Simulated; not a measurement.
Reactions of `[OH][GeH2][SiH](O)Cl`.

Gas-phase electronic energies from the program, PBE0-D4/def2-TZVP geometries. CBS: MP2 limit from def2 TZ/QZ plus the TZ coupled-cluster correction, frozen cores. This one scheme is used for every species. Functionals use def2-TZVPP. For Ge outer-core shells are correlated without core-valence functions, which leaves a few kJ/mol of doubt a bond. Scalar relativity is left out up to krypton. One conformer a species, not always the lowest.

```csv
reaction,CCSD(T)/CBS(def2) (kJ/mol)
`[OH][GeH2][SiH](O)Cl` + `O[SiH](O)C[SiH](O)F` → `O[SiH](O)C[SiH](O)Cl` + `[OH][GeH2][SiH](O)F`,11
`[OH][GeH2][SiH](O)Cl` + `BC` → `CB[SiH](O)Cl` + `[OH][GeH3]`,31
`[OH][GeH2][SiH](O)Cl` + `C[SiH](O)O` → `C[Si@@H](O)O[Si@H](O)Cl` + `[OH][GeH3]`,?
`[OH][GeH2][SiH](O)Cl` + `[OH][GeH2][C]1=CN1` → `O[SiH](Cl)C1=CN1` + `[OH][GeH2][GeH2][OH]`,-28
`[OH][GeH2][SiH](O)Cl` + HCl → `O[SiH](Cl)[GeH2][Cl]` + H₂O,-55
```

(1) Fill in the missing values. (An estimate is asked.)

Largest T1 diagnostic: 0.012, for `[OH][GeH2][SiH](O)F`.

## Answers

(1) The program gave: `[OH][GeH2][SiH](O)Cl` + `C[SiH](O)O` → `C[Si@@H](O)O[Si@H](O)Cl` + `[OH][GeH3]`: -128.6 kJ/mol.

Wall-clock times of runs on species here: PBE0-D4/def2-TZVP vibrational analysis (9 runs), 0.8 s to 2.5 min each. They ran on 2 to 4 threads of various AMD EPYC, Arm Neoverse and Intel Xeon processors (where recorded). Some shared hosts; development build.
